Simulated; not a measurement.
Reactions of `N[SiH2][O][GeH2][NH2]`.

Program: an electronic-structure code. Geometries: PBE0-D4/def2-TZVP. ΔE: electronic, gas phase. CCSD(T)/CBS is the MP2 limit (def2-TZVPP, def2-QZVPP) plus CCSD(T) − MP2 in def2-TZVPP, frozen cores. This one scheme is used for every species, atoms too. Open shells (•) are unrestricted, without spin–orbit coupling. Spin–orbit coupling would lower the free atoms: a little for O, Si; clearly for Ge. def2 core potentials past Kr. Bonds to Ge, Te are less sure, by a few kJ/mol each and by 10 to 20 or more in all where they break to atoms, as the def2 sets lack core-valence functions. Scalar relativity is left out up to krypton. Each species was taken in one conformer, which may not be the lowest.

(1) Order these by ΔE at CCSD(T)/CBS, lowest first. (An estimate is asked.)
A. `N[SiH2][O][GeH2][NH2]` + `NBBF` → `NB[SiH2]N` + `[NH2][GeH2][O]BF`
B. `N[SiH2][O][GeH2][NH2]` + H₂Te → `N[SiH2][TeH]` + `[NH2][GeH2][OH]`
C. `N[SiH2][O][GeH2][NH2]` + `N[Si@H](Cl)O[Si@@H](N)O` → `[NH2][GeH2][O][SiH](N)Cl` + `N[SiH2]O[SiH](N)O`
D. `N[SiH2][O][GeH2][NH2]` → Ge• + 8 H• + 2 N• + O• + Si•
E. `N[SiH2][O][GeH2][NH2]` + H₂ → `N[SiH3]` + `[NH2][GeH2][OH]`
F. `N[SiH2][O][GeH2][NH2]` + `N[SiH2]C[SiH](N)Cl` → `N[SiH2][CH2][GeH2][NH2]` + `N[SiH2]O[SiH](N)Cl`
G. `N[SiH2][O][GeH2][NH2]` + H₂ → `N[SiH2][O][GeH3]` + NH₃

Largest T1 diagnostic: 0.015, for `NBBF`.

## Answers

(1) F (-51.8 kJ/mol), A (-33.9 kJ/mol), C (-7.5 kJ/mol), G (+3.2 kJ/mol), B (+65.9 kJ/mol), E (+117.4 kJ/mol), D (+4378.7 kJ/mol).

Wall-clock times of runs on species here (2 to 15 atoms): PBE0-D4/def2-TZVPP single point (17 runs), 0.05 to 7.5 s each on 2 to 4 threads, plus one NVIDIA H100 GPU for 7 of the runs; PBE0-D4/def2-TZVP vibrational analysis (9 runs), 0.15 s to 2.2 min each on 2 to 4 threads. They ran on various AMD EPYC, Arm Neoverse and Intel Xeon processors (where recorded). Some hosts and some GPUs were shared with other jobs. The program was a development build.
